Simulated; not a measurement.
The program was given this input:
Input:
```yaml
crystal:
  periodic: [false, false, false]
  atoms:
    - {symbol: S, position_ang: [0.10558214, -0.00190789, 0.04613646]}
    - {symbol: H, position_ang: [-1.16582899, 2.99497925, -2.38925202]}
    - {symbol: H, position_ang: [-0.35082551, -0.98045104, -0.77282250]}
    - {symbol: H, position_ang: [-1.02026722, 0.01392277, 0.80029891]}
basis:
  gaussian:
    orbitals: def2-SVP
hamiltonian:
  xc: pbe
total_charge: 1
```

This is H3S+ with one S–H bond stretched to three times its length. The run ended on a closed-shell singlet (S² = 0); at this distance an open-shell state (H2S+ and a hydrogen atom) may lie lower.

Task: What does this run give for the number of basis functions and the total energy of this closed-shell state?

Result: 
| Item | Result |
|---|---|
| number of basis functions | 33 |
| total energy | -399.1953 Eh |
